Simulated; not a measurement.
The uranium ion U+, configuration [Rn] 5f3 6d1 7s1 (not the ground configuration).

Calculated with a radial shooting solver on a logarithmic mesh with Libxc functionals: non-relativistic Kohn-Sham, TPSS, spin-unpolarised, spherical densities, point nucleus; meta-GGA in the generalised Kohn-Sham scheme; relativity is left out, which matters for an element this heavy.

Energy parts (hartree):
part                       energy
total                 -25667.6470
kinetic                25662.4853
electron-nucleus      -60867.3612
Hartree                 9971.6107
exchange-correlation    -434.3818

Orbitals (lengths in bohr, moments of r in powers of bohr):
| orbital | occ. | eigenvalue (hartree) | <r^4> |
|---|---|---|---|
| 1s | 2 | -3693.708 | 3.275e-07 |
| 2s | 2 | -640.5308 | 0.00005129 |
| 2p | 6 | -619.5231 | 0.00003181 |
| 3s | 2 | -161.4982 | 0.001650 |
| 3p | 6 | -151.2569 | 0.001433 |
| 3d | 10 | -132.1949 | 0.0009158 |
| 4s | 2 | -40.88551 | 0.03194 |
| 4p | 6 | -36.15651 | 0.03293 |
| 4d | 10 | -27.36796 | 0.03439 |
| 4f | 14 | -15.22545 | 0.03558 |
| 5s | 2 | -9.08211 | 0.5700 |
| 5p | 6 | -7.26015 | 0.6935 |
| 5d | 10 | -4.08556 | 1.156 |
| 5f | 3 | -0.55958 | 8.752 |
| 6s | 2 | -1.53409 | 14.62 |
| 6p | 6 | -1.02930 | 24.16 |
| 6d | 1 | -0.32807 | 137.4 |
| 7s | 1 | -0.27962 | 647.3 |

The highest occupied level is 7s at -7.609 eV. The density falls to 0.001 e/bohr^3 at r = 4.90 bohr.

The run behind this needed 0.16 s (wall time) on one thread (processor not recorded).
